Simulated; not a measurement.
Results of a calculation; reference values are marked as such.
Fractional charge and spin in the 6p shell of radium: the spin-up occupation runs from 2 to 3 and the spin-down occupation from 1 to 2; the fullest corner is Ra3+, [Hg] 6p(up 3, down 2). Level of theory: scalar-relativistic Kohn-Sham, SCAN, spin-polarised, spherical densities, finite nucleus; meta-GGA in the generalised Kohn-Sham scheme; Fermi nuclear charge, rms radius of each element as measured or else 0.836 A^(1/3) + 0.57 fm (a radial shooting solver on a logarithmic mesh with Libxc functionals). Energy (eV) minus the two flat planes that join the four corners (they meet along the diagonal where the two added fractions sum to one electron); zero is where a piecewise linear energy would lie.

\begin{tabular}{lrrrrr}
down \ up & 2 & 2.25 & 2.5 & 2.75 & 3 \\ \hline
1 & 0.000 & -1.016 & -1.353 & -1.013 & 0.000 \\
1.25 & -0.987 & -1.254 & -0.852 & 0.224 & -0.943 \\
1.5 & -1.299 & -0.824 & 0.316 & -0.792 & -1.242 \\
1.75 & -0.972 & 0.242 & -0.799 & -1.189 & -0.926 \\
2 & 0.000 & -0.967 & -1.288 & -0.963 & 0.000 \\
\end{tabular}

Corners above the fullest one (they belong to Ra4+ and the next ion): (up 3, down 1) 43.805 eV, (up 2, down 2) 45.115 eV, (up 2, down 1) 100.56 eV. With half an added electron in each spin the energy lies 0.316 eV from the planes, and with half an added electron in spin up alone -1.353 eV. The planes are only a guide here: the flat-plane condition holds for ground states with one frontier orbital, while this shell is degenerate and averaged over m.

Run times: 25 timed runs behind this took 0.41 to 0.54 s of wall time each (median 0.48 s), on one thread (processor not recorded).
